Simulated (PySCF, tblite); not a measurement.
C5H13FS2Si.
Geometry (GFN2-xTB, Å), atoms numbered from 1 in this order:
```xyz
22
C5H13FS2Si angstrom
C      3.5213    0.0497    0.8550
S      1.8296    0.5490    1.2900
Si     0.8441    0.0190   -0.5354
F      1.4219   -1.4304   -0.9732
C     -1.0212   -0.1959   -0.2100
C     -1.7418   -0.3542   -1.5475
C     -1.2729   -1.4361    0.6551
C     -1.5801    1.0204    0.5254
S     -1.1058    2.6010   -0.2642
H      3.9039    0.7093    0.0832
H      3.5161   -0.9785    0.5105
H      4.1175    0.1423    1.7563
H      1.2529    0.8651   -1.6407
H     -1.3085   -1.1674   -2.1246
H     -1.6666    0.5602   -2.1320
H     -2.7973   -0.5707   -1.3870
H     -0.7516   -1.3598    1.6080
H     -0.9278   -2.3307    0.1418
H     -2.3379   -1.5456    0.8561
H     -1.2266    1.0586    1.5543
H     -2.6710    1.0037    0.5220
H     -0.0088    2.8105    0.4558
```

Computed, not measured: PBE0/pcSseg-1 in PySCF (dipole) on a GFN2-xTB geometry, gas phase.

Masses are those of the commonest isotopes; rigid-rotor values at the optimised geometry. The values belong to one conformer with, in the numbering `[CH3:1][S:2][Si@@H:3]([F:4])[C:5]([CH3:6])([CH3:7])[CH2:8][SH:9]`, C1–S2–Si3–F4 43°, S2–Si3–C5–C6 171°, Si3–C5–C8–S9 50°, C5–C8–S9–H -92°.

Question: What are A, B and C (cm⁻¹)?

Answer: Ia = 402.43, Ib = 676.93, Ic = 865.05 u·Å²; 505379 MHz·u·Å²/I gives 1256, 746.6 and 584.2 MHz, that is A = 0.04189, B = 0.02490, C = 0.01949 cm⁻¹.

Question: What kind of rotor is it?

Answer: An asymmetric top. Ray's parameter κ = (2B − A − C)/(A − C) = -0.517; −1 is the prolate and +1 the oblate limit.

Question: What does the inertial defect say?

Answer: Not planar: Δ = Ic − Ia − Ib = -214.32 u·Å². For a rigid frame Δ = −2 Σ m c², so Σ m c² = 107.16 u·Å² lies off the ab plane: 23.63 from hydrogen and 83.53 from heavier atoms. The atom farthest from that plane is 2.22 Å away.

Question: List the rotational levels J(Ka,Kc) to J = 4 (K).

Answer: Above 0(0,0), as E/k:
J = 1: 1(0,1) 0.064, 1(1,1) 0.088, 1(1,0) 0.096
J = 2: 2(0,2) 0.190, 2(1,2) 0.208, 2(1,1) 0.232, 2(2,1) 0.305, 2(2,0) 0.307
J = 3: 3(0,3) 0.376, 3(1,3) 0.387, 3(1,2) 0.434, 3(2,2) 0.497, 3(2,1) 0.504, 3(3,1) 0.639, 3(3,0) 0.639
J = 4: 4(0,4) 0.618, 4(1,4) 0.625, 4(1,3) 0.701, 4(2,3) 0.751, 4(2,2) 0.771, 4(3,2) 0.897, 4(3,1) 0.899, 4(4,1) 1.093, 4(4,0) 1.093

Question: Which lines would a microwave search look for?

Answer: The dipole components are |μa| = 0.48 D, |μb| = 0.30 D, |μc| = 0.50 D. Intensities carry the squares of the components, which stand as 0.90 : 0.36 : 1.00 (a : b : c). Some lines, for components of 0.1 D or more:

```json
{"type": "a", "branch": "Q", "J(Ka,Kc)": "2(1,1) ← 2(1,2)", "MHz": "487", "lower level (cm⁻¹)": "0.145"}
{"type": "b", "branch": "Q", "J(Ka,Kc)": "1(1,0) ← 1(0,1)", "MHz": "672", "lower level (cm⁻¹)": "0.044"}
{"type": "b", "branch": "Q", "J(Ka,Kc)": "2(1,1) ← 2(0,2)", "MHz": "867", "lower level (cm⁻¹)": "0.132"}
{"type": "a", "branch": "R", "J(Ka,Kc)": "1(0,1) ← 0(0,0)", "MHz": "1331", "lower level (cm⁻¹)": "0.000"}
{"type": "b", "branch": "Q", "J(Ka,Kc)": "2(2,0) ← 2(1,1)", "MHz": "1561", "lower level (cm⁻¹)": "0.161"}
{"type": "b", "branch": "R", "J(Ka,Kc)": "1(1,1) ← 0(0,0)", "MHz": "1840", "lower level (cm⁻¹)": "0.000"}
{"type": "c", "branch": "R", "J(Ka,Kc)": "1(1,0) ← 0(0,0)", "MHz": "2002", "lower level (cm⁻¹)": "0.000"}
{"type": "b", "branch": "Q", "J(Ka,Kc)": "2(2,1) ← 2(1,2)", "MHz": "2015", "lower level (cm⁻¹)": "0.145"}
{"type": "b", "branch": "R", "J(Ka,Kc)": "2(0,2) ← 1(1,1)", "MHz": "2119", "lower level (cm⁻¹)": "0.061"}
{"type": "a", "branch": "R", "J(Ka,Kc)": "2(1,2) ← 1(1,1)", "MHz": "2499", "lower level (cm⁻¹)": "0.061"}
{"type": "a", "branch": "R", "J(Ka,Kc)": "2(0,2) ← 1(0,1)", "MHz": "2629", "lower level (cm⁻¹)": "0.044"}
{"type": "a", "branch": "R", "J(Ka,Kc)": "2(1,1) ← 1(1,0)", "MHz": "2824", "lower level (cm⁻¹)": "0.067"}
{"type": "b", "branch": "R", "J(Ka,Kc)": "2(1,2) ← 1(0,1)", "MHz": "3008", "lower level (cm⁻¹)": "0.044"}
{"type": "c", "branch": "R", "J(Ka,Kc)": "2(1,1) ← 1(0,1)", "MHz": "3496", "lower level (cm⁻¹)": "0.044"}
{"type": "b", "branch": "R", "J(Ka,Kc)": "2(2,1) ← 1(1,0)", "MHz": "4352", "lower level (cm⁻¹)": "0.067"}
{"type": "c", "branch": "R", "J(Ka,Kc)": "2(2,0) ← 1(1,0)", "MHz": "4385", "lower level (cm⁻¹)": "0.067"}
```

Question: Estimate the classical rotational partition function at 10 K, 50 K and 200 K.

Answer: Point group C1, symmetry number σ = 1; q = (√π/σ)·√((kT/h)³/(ABC)), k/h = 20836.6 MHz/K: 7200 at 10 K, 80500 at 50 K, 644000 at 200 K.

Its GFN2-xTB frequencies are all real (lowest 43 cm⁻¹). Zero-point vibration and centrifugal distortion are left out. A rigid rotor knows nothing of internal rotation, which can split or shift real lines.

Wall-clock with 22 atoms in the input: PBE0/pcSseg-1 NMR shielding in PySCF, 92 s, on one thread of Arm Neoverse N1. The hosts were shared with other jobs, which can slow a run.
